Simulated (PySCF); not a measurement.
Point groups of optimised structures. Theory: PBE0/pcSseg-1 in PySCF (dipole) on a GFN2-xTB geometry, gas phase. The symmetry is that of the one conformer found, every atom within 0.08 Å of its image; none is proved a minimum here.

Problem. `[CH3:1][CH:2]([CH3:3])[n:4]1[cH:5][cH:6][p:7][c:8]1[Cl:9]` with C1–C2–N4–C5 -62°: symmetry, top, dipole?

Solution. Cs; asymmetric top; symmetry number 1; 2 operations, which sort the 18 atoms into 14 sets; dipole 4.12 D, in the ab plane, which is the mirror; A, B, C = 1562, 1046, 724.3 MHz; heavy atoms equivalent by symmetry: C1/C3.

Problem. What symmetry has `CC(C)(C)C(C)(F)F` ((CH3)3CCF2CH3)?

Solution. Cs; near-prolate asymmetric top; symmetry number 1; 2 operations, which sort the 20 atoms into 13 sets; dipole 2.23 D, in the ab plane, which is the mirror; A, B, C = 2456, 1757, 1739 MHz.

Problem. What symmetry has `[CH3:1][O:2][C:3](=[O:4])[O:5][C@H:6]1[CH2:7][CH2:8][SiH2:9]1` with C1–O2–C3–O4 -1°, O2–C3–O5–C6 -178°, C3–O5–C6–C7 88°, O5–C6–C7–C8 128°, C6–C7–C8–Si9 -11°, C7–C8–Si9–C6 9°, O5–C6–Si9–C8 -126°?

Solution. C1; near-prolate asymmetric top; symmetry number 1; this conformer is chiral (no improper operation); dipole 0.70 D.

Run times: 3 timed runs behind this (PBE0/pcSseg-1 NMR shielding; inputs of 18 to 20 atoms) took 36 s to 1.9 min of wall time each, on one thread of Intel Xeon Platinum 8488C (where recorded). Some hosts were shared with other jobs.
